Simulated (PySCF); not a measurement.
Compound: CH6Cl2GeSi.
Bonds: Cl1–C2, C2–Cl3, C2–Si4, Si4–Ge5. Hydrogens: H6 on C2; H7, H8 on Si4; H9, H10, H11 on Ge5.

Method: PBE0-D3(BJ)/def2-SVP geometry optimisation, gas phase in PySCF 2.14.0; density fitting, grid level 1; the optimiser is geomeTRIC in internal coordinates, started from a GFN2-xTB structure with every atom displaced at random (about 0.01 Å).

Step 0: E = -90537.5754 eV
```
atom  x, y, z in Å  |  force x, y, z in eV/Å
Cl1    -1.4439    0.3154   -1.8733   -0.200  -0.053  -0.614
C2     -1.6595    0.1688   -0.1252    1.039  -0.008   0.119
Cl3    -1.5225    1.7643    0.6314   -0.125   0.404   0.324
Si4    -0.1658   -0.9088    0.5077   -1.593   0.349  -0.062
Ge5     1.6812    0.2882   -0.1566    0.694   0.275   0.654
H6     -2.6681   -0.1766    0.0606   -0.428  -0.353   0.112
H7     -0.3891   -1.0385    1.9564    0.199  -0.073   0.459
H8     -0.3557   -2.2103   -0.1358    0.155  -0.555  -0.228
H9      1.8204    0.4959   -1.6010   -0.104   0.019  -1.445
H10     2.9564   -0.3846    0.2674    0.570  -0.528   0.287
H11     1.7830    1.6600    0.4529   -0.206   0.524   0.395
```

Step 1: E = -90537.8245 eV
```
atom  x, y, z in Å  |  force x, y, z in eV/Å
Cl1    -1.6093    0.3303   -1.9209    0.009  -0.054   0.104
C2     -1.6931    0.1841   -0.1385    0.088   0.123  -0.053
Cl3    -1.6534    1.7967    0.6365    0.013  -0.092  -0.002
Si4    -0.1962   -0.8588    0.4823   -0.389   0.132  -0.134
Ge5     1.7795    0.2903   -0.1413    0.367   0.170  -0.089
H6     -2.6792   -0.2429    0.0917    0.076  -0.053   0.017
H7     -0.3446   -0.9932    1.9607    0.049  -0.025   0.036
H8     -0.3233   -2.1959   -0.1666    0.063  -0.059   0.015
H9      1.8865    0.4658   -1.6727   -0.077  -0.054   0.142
H10     3.0332   -0.4837    0.3321   -0.128  -0.024  -0.017
H11     1.8364    1.6809    0.5209   -0.072  -0.062  -0.020
```

**Question.** Estimate the geometry and energy of step 2. (The exact step hangs on the optimiser's Hessian estimate; all steps are aligned on step 1, rigid shifts and turns removed.)

**Answer.** E = -90537.8350 eV, largest force 0.145 eV/Å
```
atom  x, y, z in Å  |  force x, y, z in eV/Å
Cl1    -1.6098    0.3274   -1.9201   -0.009  -0.008   0.043
C2     -1.6918    0.1896   -0.1408    0.019   0.076  -0.035
Cl3    -1.6526    1.7953    0.6417   -0.008  -0.047  -0.016
Si4    -0.2038   -0.8471    0.4733   -0.091   0.011  -0.032
Ge5     1.7850    0.2968   -0.1413    0.132   0.060   0.001
H6     -2.6688   -0.2511    0.0956    0.001  -0.017   0.008
H7     -0.3370   -0.9876    1.9544    0.016  -0.015   0.007
H8     -0.3098   -2.1914   -0.1695    0.025  -0.014   0.015
H9      1.8785    0.4581   -1.6668   -0.027  -0.014   0.006
H10     3.0148   -0.4997    0.3378   -0.030  -0.029   0.005
H11     1.8315    1.6835    0.5200   -0.027  -0.004   0.000
```

The energy changes by -0.0105 eV. The first-order estimate −F·Δx gives -0.0167 eV and the mean of the old and new forces, exact on a quadratic surface, -0.0107 eV. The step makes an angle of 55° with the force vector and moves no atom by more than 0.025 Å.

The cost below is that of the whole optimisation. Hardware: one thread of an Arm Neoverse V2, shared host with 96 logical CPUs at a one-minute load of 86. Cost: 44 s, 0.52 GiB resident at most.
